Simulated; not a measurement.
Coherent X-ray form factor from a spherical all-electron density. Method: scalar-relativistic Kohn-Sham, HCTH/407, spin-polarised, spherical densities, finite nucleus; Fermi nuclear charge, rms radius of each element as measured or else 0.836 A^(1/3) + 0.57 fm; computed with a radial shooting solver on a logarithmic mesh with Libxc functionals.

| sin(theta)/lambda (1/angstrom) | f0 (electrons) |
|---|---|
| 0.05 | 92.003 |
| 0.1 | 89.224 |
| 0.15 | 85.203 |
| 0.2 | 80.567 |
| 0.25 | 75.838 |
| 0.3 | 71.344 |
| 0.4 | 63.532 |
| 0.5 | 57.185 |
| 0.6 | 51.881 |
| 0.8 | 43.363 |
| 1 | 36.898 |
| 1.25 | 30.674 |
| 1.5 | 25.677 |
| 2 | 18.540 |

The species is in the configuration that NIST lists as its ground one. Which atom or ion scatters so?

Answer. The americium ion Am2+, [Rn] 5f7. Extrapolating in s^2 from the first two rows gives f0(0) = 92.9, near the electron count 93; among species with that count, the fall with angle is slower the higher Z, and the table is that of Z = 95; from so few rows the species is fixed only to a neighbour or two.

Run time: the run behind this took 0.48 s on one thread (processor not recorded).
